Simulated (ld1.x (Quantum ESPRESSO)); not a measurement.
**LDA (PZ) PAW dataset for nitrogen, scalar-relativistic all-electron reference.**

| Property | Result |
| --- | --- |
| Element | N (Z = 7) |
| Generator | ld1.x (Quantum ESPRESSO) 7.5 |
| Type | PAW |
| Functional | LDA (PZ) |
| Relativity | scalar-relativistic |
| Frozen core | [He] |
| Valence charge | 5 |
| Reference configuration | 2s2 2p3 |
| Partial waves | 2s (bound): rcut 0.80, rcutus 1.05 bohr; 2s channel at -0.35 Ry: rcut 0.80, rcutus 1.05 bohr; 2p (bound): rcut 1.60, rcutus 2.00 bohr; 2p channel at 2.55 Ry: rcut 1.60, rcutus 2.00 bohr; 3d channel at -0.15 Ry: rcut 1.55, rcutus 2.15 bohr; 3d channel at 2.1 Ry: rcut 1.55, rcutus 2.15 bohr |
| Local potential | all-electron potential smoothed inside 1.10 bohr (lloc = -2) |
| Core correction | Bessel-smoothed model core inside 0.90 bohr |
| Augmentation charge | BG, radius 0.70 bohr |

All-electron outer shells of the reference configuration (LDA (PZ), scalar-relativistic, ld1.x):

```csv
shell,level (eV),outermost node (bohr),outermost maximum (bohr)
1s,-381.53,–,0.15
2s,-18.42,0.32,1.02
2p,-7.24,–,0.97
```

Task: Estimate the cutoffs (Ry, on a coarse ladder) from which the occupation-weighted sum of valence levels, in a spherical-Bessel basis at the reference potential, stays within 10 and 1 mRy of its value at 400 Ry.

Result: 18 Ry and 30 Ry.

Task: What does a ghost test show?

Result: No extra level below or beside the all-electron valence levels (s, p, d, f tested).

Task: Is the overlap operator S = 1 + Σ q|β⟩⟨β| positive definite (Bessel basis up to 400 Ry)?

Result: Yes: its lowest eigenvalue is 0.56 (s channel).

Its largest configuration-test error is +50 meV (2s2 2p1). Test run stopped at test 3 of 9 (negative rho).

Run time: the run behind this needed 0.94 s of wall time on one thread (processor not recorded).
